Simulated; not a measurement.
Consider the ligand exchange at a Li–O bond: `[Li][O][Li]` + `O=C/C=C\O` → `[Li-]1[O]C=CC=[O+]1` + `[Li][OH]`.

Isolated molecules relaxed with PBE0-D4/def2-TZVP; ΔE leaves out vibrations. CCSD(T)/CBS is the MP2 limit (def2-TZVPP, def2-QZVPP) plus CCSD(T) − MP2 in def2-TZVPP, frozen cores. DFT in def2-TZVPP. B3LYP here is the variant with VWN-RPA as its local correlation; programs differ in this. HSE06 is defined as in plane-wave codes. For Li outer-core shells are correlated without core-valence functions, which leaves a few kJ/mol of doubt a bond. Each species was taken in one conformer, which may not be the lowest.

```tsv
level	ΔE (kJ/mol)	difference from CCSD(T)/CBS
LDA (SPW92)	-207.3	25.2
revPBE-D4	-221.8	10.7
PBE0-D4	-236.1	-3.6
HSE06-D4	-236.0	-3.5
ωB97X-V	-237.8	-5.3
B2PLYP	-227.4	5.1
PBE-QIDH	-237.7	-5.2
PBE	-215.8	16.7
B3LYP	-232.0	0.5
r2SCANh	-238.3	-5.8
HSE06	-234.6	-2.1
HF/def2-SVP	-282.3	-49.8
MP2/def2-SVP	-220.1	12.4
CCSD(T)/def2-SVP	-229.0	3.5
HF/def2-TZVPP	-277.9	-45.4
CCSD(T)/def2-TZVPP	-231.1	1.4
CCSD(T)/CBS	-232.5	0
```

Largest T1 diagnostic among the species: 0.021, so the coupled-cluster value is less sure than usual.

From PBE to PBE0 (25 % exact exchange), in def2-TZVPP and without D4, ΔE moves by −18.8 kJ/mol. In def2-TZVPP, CCSD(T) changes the Hartree–Fock value by +46.8 kJ/mol (the triples alone add +9.2 kJ/mol) and MP2 changes it by +55.5 kJ/mol. At CCSD(T), def2-SVP lies +3.5 kJ/mol from the extrapolated value and def2-TZVPP +1.4 kJ/mol.

CCSD(T)/CBS has its own doubt, a few kJ/mol and more with outer-core shells, so smaller differences from it don't rank the levels.

Wall times of runs on species here (3 to 9 atoms): revPBE-D4/def2-TZVPP single point (4 runs), 0.55 to 3.1 s each on 2 threads; CCSD(T)/def2-SVP single point (4 runs), 0.4 to 8.1 s each on 2 threads; CCSD(T)/def2-TZVPP single point (4 runs), 0.75 to 42 s each on 2 threads, plus one NVIDIA H100 GPU for one of the runs; PBE0-D4/def2-TZVP vibrational analysis (4 runs), 2.2 s to 3.9 min each on 2 threads. The processor was AMD EPYC 7R13 (where recorded). Some hosts and some GPUs were shared, and the program was a development build.
